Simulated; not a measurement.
`OC(F)B([SiH3])Cl` + `CB[SiH2]N` → `CBB([SiH3])Cl` + `N[SiH2]C(O)F`  (redistribution)

Program: an electronic-structure code. Geometries: PBE0-D4/def2-TZVP. ΔE: electronic, gas phase. CBS: MP2 limit from def2 TZ/QZ plus the TZ coupled-cluster correction, frozen cores. Functionals use def2-TZVPP. One conformer a species, not always the lowest.

| level | ΔE (kJ/mol) |
| --- | --- |
| PBE-D4 | -18.6 |
| PBE0-D4 | -16.0 |
| ωB97X-V | -13.1 |
| B2PLYP | -14.3 |
| r2SCAN | -17.9 |
| SCS-MP2/def2-TZVPP | -10.6 |
| MP2/def2-QZVPP | -14.8 |
| HF/CBS(def2) | -4.3 |

(1) What does CCSD(T)/CBS give? (An estimate is asked.)

Largest T1 diagnostic among the species: 0.014.

Results:

(1) The program gave: -13.1 kJ/mol. The listed levels differ from it by -5.5, -2.9, 0.0, -1.2, -4.8, 2.5, -1.7, 8.8 kJ/mol.

In def2-TZVPP, CCSD(T) changes the Hartree–Fock value by −7.0 kJ/mol (the triples alone add −1.6 kJ/mol) and MP2 changes it by −9.5 kJ/mol.

CCSD(T)/CBS has its own doubt, a few kJ/mol and more with outer-core shells, so smaller differences from it don't rank the levels.

Wall-clock times of runs on species here (11 to 12 atoms): PBE-D4/def2-TZVPP single point (4 runs), 1.1 to 3.8 s each; CCSD(T)/def2-TZVPP single point (4 runs), 46 s to 9.4 min each. They ran on 2 to 4 threads of various AMD EPYC and Arm Neoverse processors. The hosts were shared, so the times are rough. The program was a development build.
